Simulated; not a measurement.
A set of 12 reactions (redistribution), with CCSD(T)/CBS values in kJ/mol:

| reaction | ΔE |
| --- | --- |
| `[SiH3][O][Zn][Cl]` + `C[O][Ga]([SH])[Br]` → `[Cl][Zn][Br]` + `C[O][Ga]([SH])[O][SiH3]` | -30.3 |
| `C[SiH](O)CF` + `OB([SiH3])Cl` → `C[SiH]([SiH3])CF` + `OB(O)Cl` | -40.7 |
| `BN[SiH2]C` + `[GeH3][CH]1[SiH2][SiH2]1` → `C[SiH2]C1[SiH2][SiH2]1` + `B[NH][GeH3]` | 70.9 |
| `C[CH2][Zn][NH2]` + `[SH][AlH][SH]` → `C[CH2][ZnH]` + `[NH2][Al]([SH])[SH]` | -62.7 |
| `BB1C=C1` + `[AlH2][Br]` → `BrB1C=C1` + `[BH2][AlH2]` | 143.9 |
| `[SnH3][CH2][SnH3]` + `B[SiH](F)Cl` → `B[SiH](Cl)[SnH3]` + `F[CH2][SnH3]` | 212.0 |
| `C[CH2][GaH][SeH]` + `N[SiH]1C[SiH2]1` → `C[CH2][GaH][NH2]` + `[SeH][SiH]1C[SiH2]1` | 39.9 |
| `C[Si@@H](O)O[Si@H](O)Cl` + `N[SiH2]C(O)F` → `O[SiH](O)O[SiH](O)Cl` + `CC(F)[SiH2]N` | -125.7 |
| `O[SiH2]OP` + `[CH3][SnH2][AlH2]` → `[CH3][SnH2][SiH2]O` + `[AlH2][O]P` | -9.3 |
| `C[CH2][InH2]` + `B[C@@H](F)[Si@@H](N)F` → `C[CH2][InH][NH2]` + `BC(F)[SiH2]F` | 48.0 |
| `O[SiH2]OP` + `FC[SiH2][AlH][Cl]` → `P[SiH2][AlH][Cl]` + `O[SiH2]OCF` | 14.6 |
| `[NH2][In]([NH2])[OH]` + `CO[SiH](C)N` → `[NH2][In]([NH2])[NH2]` + `CO[SiH](C)O` | -25.3 |

Calculated with an electronic-structure code (gas phase, PBE0-D4/def2-TZVP geometries, no zero-point term in ΔE). CBS: MP2 limit from def2 TZ/QZ plus the TZ coupled-cluster correction, frozen cores. This one scheme is used for every species. Functionals use def2-TZVPP. B3LYP here is the variant with VWN-RPA as its local correlation; programs differ in this. Elements past krypton have def2 core potentials. For Br, Ga, Ge, In, Se, Sn outer-core shells are correlated without core-valence functions, which leaves a few kJ/mol of doubt a bond. Scalar relativity is left out up to krypton. Each species was taken in one conformer, which may not be the lowest. Close contacts that the SMILES don't draw, and that count in the energies: H···Si 1.62 Å in `C[SiH2]C1[SiH2][SiH2]1`; Al···F 2.02 Å in `FC[SiH2][AlH][Cl]`.

(1) Give the mean, mean absolute and largest difference (level minus CCSD(T)/CBS, kJ/mol) for: PBE-D4, r2SCAN-D4, ωB97X-V, ωB97M-V, B2PLYP, PBE0, B3LYP, MP2/def2-TZVPP, CCSD/def2-TZVPP, HF/def2-QZVPP, MP2/def2-QZVPP, SCS-MP2/def2-QZVPP, HF/CBS(def2), CCSD/CBS(def2). (Estimate.)

The largest T1 diagnostic in the set is 0.015, for `[NH2][In]([NH2])[OH]` (customary mark 0.02).

CCSD(T)/CBS is a level of theory with its own doubt, and the functionals carry their triple-zeta basis error, so these figures describe this set and don't rank the functionals.

Results:

(1) The program gave:
```
             level  mean  mean absolute  largest
            PBE-D4  -5.3           12.7    -58.6
         r2SCAN-D4  -0.8            8.0    -28.7
           ωB97X-V   1.5            3.9     11.1
           ωB97M-V   0.6            6.5     14.1
            B2PLYP   0.8            2.9      5.6
              PBE0  -2.9            8.6    -34.4
             B3LYP  -0.1            5.2    -16.0
    MP2/def2-TZVPP   1.0            2.2      8.0
   CCSD/def2-TZVPP   0.5            4.1     11.3
     HF/def2-QZVPP   6.2           14.9     63.2
    MP2/def2-QZVPP   1.4            2.7      7.9
SCS-MP2/def2-QZVPP   2.2            3.4     16.5
      HF/CBS(def2)   6.3           14.8     63.6
    CCSD/CBS(def2)   0.9            2.5     11.4
```

Wall-clock times of runs on species here (3 to 15 atoms): PBE-D4/def2-TZVPP single point (47 runs), 0.7 to 15 s each on 2 to 4 threads, plus one NVIDIA H100 GPU for 6 of the runs; r2SCAN-D4/def2-TZVPP single point (47 runs), 1.1 to 18 s each on 2 to 4 threads, plus one NVIDIA H100 GPU for 6 of the runs; B97M-V/def2-TZVPP single point (32 runs), 1.9 to 29 s each on 2 to 4 threads; CCSD(T)/def2-QZVPP single point (5 runs), 6.5 s to 3.7 min each on 2 threads, plus one NVIDIA H100 GPU for 4 of the runs; PBE0-D4/def2-TZVP relaxation (47 runs), 3.6 s to 3 min each on 2 to 4 threads, plus one NVIDIA H100 GPU for 7 of the runs; PBE0-D4/def2-TZVP vibrational analysis (32 runs), 16 s to 7.2 min each on 2 to 4 threads, plus one NVIDIA H100 GPU for one of the runs. They ran on various AMD EPYC, Arm Neoverse and Intel Xeon processors (where recorded). Some hosts and some GPUs were shared, so the times are rough. The program was a development build.
